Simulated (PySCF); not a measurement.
# Checking a proposed structure

A compound C₆H₁₀NP gives the data below (simulated from a calculation) and was assigned the structure `CCn1cpc(C)c1`.

¹³C{¹H} NMR (computed): δ 152.2 (CH), 134.6 (CH), 133.0 (CH), 55.5 (CH), 26.7 (CH3, 2C).

¹H NMR (500 MHz, computed): δ 8.08 (m, 1H), 7.39 (m, 1H), 7.24 (m, 1H), 4.26 (sept, 1H), 1.52 (d, 6H).

PySCF 2.14 calculation with GFN2-xTB structure and PBE0/pcSseg-1 with gauge-including orbitals; rapidly exchanging positions averaged, single conformer, isolated molecule, relativity neglected.

δ = σ(ref) − σ, references computed at the same level: ¹H (σref 31.72), ¹³C (σref 186.93) vs TMS.

Q: Compare with the shifts computed for the proposed structure, pairing carbons in order of shift.

A: Atoms are numbered as in `[CH3:1][CH2:2][n:3]1[cH:4][p:5][c:6]([CH3:7])[cH:8]1`. Each H is labelled by its parent atom.

| atom | computed for proposal | given list | difference |
| --- | --- | --- | --- |
| C4 | 159.1 | 152.2 | +6.9 |
| C6 | 152.9 | 134.6 | +18.3 |
| C8 | 131.1 | 133.0 | -1.9 |
| C2 | 50.3 | 55.5 | -5.2 |
| C1 | 21.5 | 26.7 | -5.2 |
| C7 | 18.1 | 26.7 | -8.6 |

The rms difference is 9.2 ppm and the largest +18.3 ppm at C6 (substituted aromatic carbon). The proposal also would give 6 carbon signals, not 5. The carbon types in order of shift don't match either: CH, C, CH, CH2, CH3, CH3 for the proposal against CH, CH, CH, CH, CH3, CH3 in the data. The proposal doesn't fit.

Q: Which isomer fits?

A: `InChI=1S/C6H10NP/c1-6(2)7-3-4-8-5-7/h3-6H,1-2H3`.

δC 152.2, 133.0: aromatic CH next to a ring nitrogen. δC 134.6: aromatic CH; the aromatic region. δH 8.08, 7.39: hydrogen on an aromatic CH next to a ring nitrogen. δH 7.24: hydrogen on an aromatic CH; it sits in the deshielding region of the aromatic ring current.

This is the structure that produced the data.

Splittings by ³¹P in the carbon and heteronuclear signals aren't shown, as no couplings were computed. Shifts are as computed. Against solution values, carbons near 30 ppm lie about +3 ppm off and those near 130 ppm about +5 ppm. Of 1211 compounds with measured shifts, 218 miss one by over three times the rms of a fit or turn the order of signals round; such compounds aren't used in these exercises. No couplings were computed; multiplicities are counted from neighbouring protons, with m where these are inequivalent, close in shift, in a saturated or five-membered ring or joined by F or P, and br s for small geminal =CH2 splittings.

Cost: of two timed runs behind this (PBE0/pcSseg-1 NMR shielding; inputs of 18 atoms), the shorter took 33 s of wall time and the longer 89 s, on one thread of Arm Neoverse V2 (where recorded). Some hosts were shared, so the times are rough.
